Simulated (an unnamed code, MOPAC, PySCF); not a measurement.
Complex: HF (SMILES F) (first 2 atoms) with CH6Si (SMILES C[SiH3]); geometry from B3LYP-D3(BJ)/def2-TZVP, rigid monomers moved along the line of their centres of mass till H2···H8 is 2.29 Å.
(charge 0, multiplicity 1):
```xyz
10

F      0.4622     0.6342    -0.3607
H      0.7698     0.1600     0.3807
C     -1.3324     0.3594     3.2952
Si     0.1654    -0.6985     3.6586
H     -1.0358     1.3686     3.0059
H     -1.9728     0.4300     4.1763
H     -1.9193    -0.0635     2.4786
H      1.0392    -0.7915     2.4484
H     -0.2092    -2.0861     4.0128
H      1.0013    -0.1236     4.7366
```

Counterpoise-corrected where a basis set is named; no monomer relaxation.

Correlated levels freeze the cores. CBS: X⁻³ extrapolation of the correlation energy, Hartree–Fock from the larger set. The state reached by PM6 isn't checked.

Run with the unnamed code (Gaussian basis) for Hartree–Fock, density functionals and correlated methods; MOPAC for PM6 (differences of heats of formation); PySCF for the dispersion terms. Values without a source in brackets are computed.

Task: What is the computed interaction energy (PBE-D4/def2-TZVPPD)?

Result: -88 meV

Task: What is the computed interaction energy (MP2/CBS(aug-cc-pV(D+d)Z, aug-cc-pV(T+d)Z) + ΔCCSD(T)/aug-cc-pV(D+d)Z)?

Result: -74 meV

Task: Estimate the interaction energy that PM6 returns for this input.

Result: -30 meV

The unnamed code is a quantum-chemistry and plane-wave program.
